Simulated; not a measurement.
`CCCCCO` + `BO` → `BOCO` + `CCCC`  (substitution at a C–C bond)

Computed with an electronic-structure code on PBE0-D4/def2-TZVP structures; ΔE is electronic, products minus reactants. CCSD(T)/CBS adds triple-zeta CCSD(T) − MP2 to the extrapolated MP2 energy (def2 sets, frozen cores). This one scheme is used for every species. DFT in def2-TZVPP. Each species was taken in one conformer, which may not be the lowest.

Task: Is it downhill or uphill in electronic energy at CCSD(T)/CBS, and by how much? (Estimate.)

Result: The calculation gave: Uphill: ΔE = +17.1 kJ/mol.

Task: What do these levels give: ωB97M-V, B2PLYP, PBE-QIDH, revPBE, r2SCANh, RPA@PBE/def2-TZVPP? (Best estimate.)

Result: Computed: ωB97M-V 13.7, B2PLYP 8.5, PBE-QIDH 14.2, revPBE 5.6, r2SCANh 9.7, RPA@PBE/def2-TZVPP 13.4 kJ/mol.

Largest T1 diagnostic among the species: 0.014.

The D4 term adds +5.0 kJ/mol with B3LYP and +3.0 kJ/mol with PBE0; it sums over pairs of atoms, weighted by their polarisabilities, and B3LYP, whose exchange is more repulsive, gets the larger term. Leaving LDA and LC-ωPBE aside and taking each functional with its dispersion term where it has one, the values, not all of them listed here, spread over 6.9 kJ/mol, from BLYP-D4 to PBE-QIDH. LDA lies +3.9 kJ/mol from PBE without D4.

B3LYP here is the variant with VWN-RPA as its local correlation; programs differ in this.

Wall-clock times of runs on species here (5 to 18 atoms): BLYP-D4/def2-TZVPP single point (4 runs), 0.65 to 3.5 s each on 2 threads, plus one NVIDIA H100 GPU for one of the runs; PBE0-D4/def2-TZVP vibrational analysis (3 runs), 13 s to 3.1 min each on 2 threads. They ran on AMD EPYC 7R13 or Intel Xeon Platinum 8375C (where recorded). Some hosts and some GPUs were shared, so the times are rough. The program was a development build.
